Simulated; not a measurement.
Lu III, configuration [Xe] 4f14 6s0.5 5f0.5 (fractional occupations, a model configuration). Calculated with a radial shooting solver on a logarithmic mesh with Libxc functionals: Dirac Kohn-Sham, PW91, spin-unpolarised, spherical densities, finite nucleus; open shells are shared between the two j in proportion to 2j + 1; Fermi nuclear charge, rms radius 5.37 fm.

Spin-orbit splittings of the eigenvalues, e(l+1/2) - e(l-1/2), with zeta = 2 splitting/(2l+1) and mean radii in bohr:

shell  occ.  splitting (eV)  zeta (eV)  <r> j=l-1/2  <r> j=l+1/2
2p        6            1118      745.2      0.06740      0.07501
3p        6           238.4      158.9       0.2020       0.2162
3d       10           52.06      20.82       0.1898       0.1942
4p        6           54.25      36.17       0.4850       0.5177
4d       10           9.901      3.960       0.5410       0.5526
4f       14           1.528     0.4366       0.7104       0.7250
5p        6           7.046      4.698        1.302        1.407
5d        0          0.5456     0.2182        2.091        2.146
5f      0.5        0.007281   0.002080        6.140        6.154
6p        0          0.8856     0.5904        3.597        3.827

The calculation behind this took 0.17 s on one thread (processor not recorded).
